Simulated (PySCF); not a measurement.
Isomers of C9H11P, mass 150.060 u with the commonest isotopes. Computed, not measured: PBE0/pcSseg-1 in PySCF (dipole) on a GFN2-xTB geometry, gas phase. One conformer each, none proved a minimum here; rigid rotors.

Question: Order these by rotational constant B, smallest first.
A. `[CH2:1]=[CH:2][P:3]([CH3:4])[c:5]1[cH:6][cH:7][cH:8][cH:9][cH:10]1` with C1–C2–P3–C4 -28°, C2–P3–C5–C6 -145°
B. `[CH2:1]=[CH:2][PH:3][c:4]1[cH:5][cH:6][cH:7][c:8]([CH3:9])[cH:10]1` with C1–C2–P3–C4 120°, C2–P3–C4–C5 -99°
C. `[CH3:1][c:2]1[cH:3][cH:4][p:5][c:6]([CH:7]2[CH2:8][CH2:9]2)[cH:10]1` with P5–C6–C7–C8 35°

Answer: B (667.7 MHz), A (736.2 MHz), C (816.8 MHz).

Question: Order these by out-of-plane moment Σ m c² = (Ia + Ib − Ic)/2, smallest first.
A. `[CH2:1]=[CH:2][P:3]([CH3:4])[c:5]1[cH:6][cH:7][cH:8][cH:9][cH:10]1` with C1–C2–P3–C4 -28°, C2–P3–C5–C6 -145°
B. `[CH2:1]=[CH:2][PH:3][c:4]1[cH:5][cH:6][cH:7][c:8]([CH3:9])[cH:10]1` with C1–C2–P3–C4 120°, C2–P3–C4–C5 -99°
C. `[CH3:1][c:2]1[cH:3][cH:4][p:5][c:6]([CH:7]2[CH2:8][CH2:9]2)[cH:10]1` with P5–C6–C7–C8 35°

Answer: C (21.25 u·Å²), A (63.87 u·Å²), B (72.75 u·Å²).

Question: Order these by rotational constant C, smallest first.
A. `[CH2:1]=[CH:2][P:3]([CH3:4])[c:5]1[cH:6][cH:7][cH:8][cH:9][cH:10]1` with C1–C2–P3–C4 -28°, C2–P3–C5–C6 -145°
B. `[CH3:1][c:2]1[cH:3][cH:4][p:5][c:6]([CH:7]2[CH2:8][CH2:9]2)[cH:10]1` with P5–C6–C7–C8 35°
C. `[CH2:1]=[CH:2][PH:3][c:4]1[cH:5][cH:6][cH:7][c:8]([CH3:9])[cH:10]1` with C1–C2–P3–C4 120°, C2–P3–C4–C5 -99°

Answer: C (597.3 MHz), B (630.7 MHz), A (656.0 MHz).

```csv
SMILES,point group,Ia (u·Å²),Ib (u·Å²),Ic (u·Å²),κ,μa (D),μb (D),μc (D)
C=CP(C)c1ccccc1,C1,211.71,686.45,770.43,-0.91,0.50,0.85,0.87
Cc1ccpc(C2CC2)c1,near Cs,225.08,618.74,801.32,-0.77,0.94,1.67,0.02
C=CPc1cccc(C)c1,C1,234.69,756.85,846.05,-0.91,0.86,0.20,1.03
```

Cost: 3 timed runs behind this (PBE0/pcSseg-1 NMR shielding; inputs of 21 atoms) took 45 s to 2.2 min of wall time each, on one thread of Arm Neoverse V1 (where recorded). Some hosts were shared, so the times are rough.
